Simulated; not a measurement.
Task: Species: At+. Configuration: [Hg] 6p4. All-electron calculation, Dirac Kohn-Sham, PBE, spin-unpolarised, spherical densities, finite nucleus; open shells are shared between the two j in proportion to 2j + 1; Fermi nuclear charge, rms radius 5.5391 fm. Program: a radial shooting solver on a logarithmic mesh with Libxc functionals. Some entries of the table are withheld. Estimate them.

orbital     occ.  eigenvalue (hartree)  r(max) (bohr)  <1/r> (bohr^-1)
1s1/2          2             -3516.183       0.009301            107.1
2s1/2          2             -637.1626        0.05456            26.67
2p1/2          2             -613.0802        0.03964            26.64
2p3/2          4             -517.5431        0.04771            20.80
3s1/2          2                   (1)         0.1536            9.767
3p1/2          2             -144.7002         0.1428            9.680
3p3/2          4             -123.1638         0.1590            8.149
3d3/2          4             -105.1605         0.1231            8.051
3d5/2          6             -100.6312         0.1275            7.719
4s1/2          2             -36.91125         0.3440            4.162
4p1/2          2             -32.07669         0.3409            4.054
4p3/2          4             -26.69867         0.3733            3.526
4d3/2          4             -18.83315            (2)            3.334
4d5/2          6             -17.83010            (3)            3.218
4f5/2          6                   (4)         0.3254            2.906
4f7/2          8                   (5)         0.3298            2.861
5s1/2          2              -7.15021         0.7374            1.769
5p1/2          2              -5.42141         0.7677            1.651
5p3/2          4              -4.32633         0.8421            1.458
5d3/2          4              -1.86311         0.9499            1.198
5d5/2          6              -1.71898         0.9777            1.154
6s1/2          2              -1.01802          1.708           0.6750
6p1/2    1.33333              -0.62182          1.952           0.5659
6p3/2    2.66667              -0.49843          2.196           0.4938

Result: 
(1) 3s1/2 eigenvalue (hartree): -155.6849
(2) 4d3/2 r(max) (bohr): 0.3632
(3) 4d5/2 r(max) (bohr): 0.3729
(4) 4f5/2 eigenvalue (hartree): -7.58164
(5) 4f7/2 eigenvalue (hartree): -7.34299

Time and hardware: the run behind this took 0.14 s on one thread (processor not recorded).
